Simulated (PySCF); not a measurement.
B3LYP has the VWN-RPA correlation part, as in Gaussian. 

```xyz
11

C     -1.3237     0.5776     0.0244
N      0.0444     0.4913     0.5161
C      0.7455    -0.7050     0.1043
O      2.1103    -0.6210     0.4453
H     -1.7859     1.4910     0.3985
H     -1.9607    -0.2719     0.3135
H     -1.3152     0.6310    -1.0663
H      0.0659     0.5616     1.5273
H      0.3848    -1.6242     0.5861
H      0.5995    -0.8114    -0.9789
H      2.4202     0.2407     0.1385
```

Charge 0, multiplicity 1.

### Question
Give the Mulliken and meta-Löwdin atomic charges from B3LYP-D3(BJ)/def2-TZVP (PySCF).

### Answer

```
atom  Mulliken (e)  meta-Löwdin (e)
----  ------------  ---------------
C1           -0.25            -0.23
N2           -0.34            -0.38
C3            0.09             0.11
O4           -0.46            -0.54
H5            0.12             0.12
H6            0.10             0.08
H7            0.11             0.11
H8            0.18             0.21
H9            0.08             0.09
H10           0.08             0.09
H11           0.29             0.33
```
